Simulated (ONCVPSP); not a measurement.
Am: excitation energies, all-electron against ONCV

Am (Z = 95), optimised norm-conserving Vanderbilt (ONCV), made with ONCVPSP 4.0.1 (Wu-Cohen, scalar-relativistic). Core [Xe] 4f14 5d10, reference 5f7 6s2 6p6 7s2. Waves: 6s+7s: rc 2.50 bohr, ncon 5, nbas 8, qcut 5.8 1/bohr, 3 projectors, debl 2.2 Ha; 6p: rc 2.30 bohr, ncon 4, nbas 7, qcut 4.8 1/bohr, 2 projectors, debl 3.3 Ha; d scattering state at 0.17 Ha: rc 2.25 bohr, ncon 3, nbas 6, qcut 3.6 1/bohr, 2 projectors, debl 3.8 Ha; 5f: rc 1.20 bohr, ncon 4, nbas 8, qcut 8.4 1/bohr, 1 projector. Local part: polynomial inside 1.05 bohr (lpopt 5, dvloc0 1 Ha). Core correction: Teter function, fcfact 2, rcfact 1.1.

In the d channel the program set the typed energies aside and used 0.050, 3.850 Ha.

Energies are relative to the spin-unpolarised reference configuration 5f7 6s2 6p6 7s2; without spin polarisation the order of configurations can differ from experiment. Not all tests gave a result: 1 of 4 tests not solved or not reliable.

| valence configuration | charge | ΔE all-electron (eV) | error AE − PS (meV) |
| --- | --- | --- | --- |
| 5f7 6s2 6p6 7s1 | +1 | 6.400 | -4.9 |
| 5f7 6s2 6p6 7s0 | +2 | 18.149 | -13 |
| 5f6 6s2 6p6 6d1 7s2 | 0 | 2.614 | +33 |

Levels in the configuration 5f7 6s2 6p6 7s0:

```csv
level,all-electron (eV),pseudo (eV)
5f,-16.064,-16.072
6s,-64.551,-64.540
6p,-36.523,-36.514
```

Note: ghosts flagged at negative energy: s at -272.0 eV, p at -39.0 eV; GHOST(+) flagged for d at 94.4 eV. A true bound ghost makes a file unfit for plane-wave use.

Timing: the ONCVPSP run behind this took 5.1 s on one thread (processor not recorded).
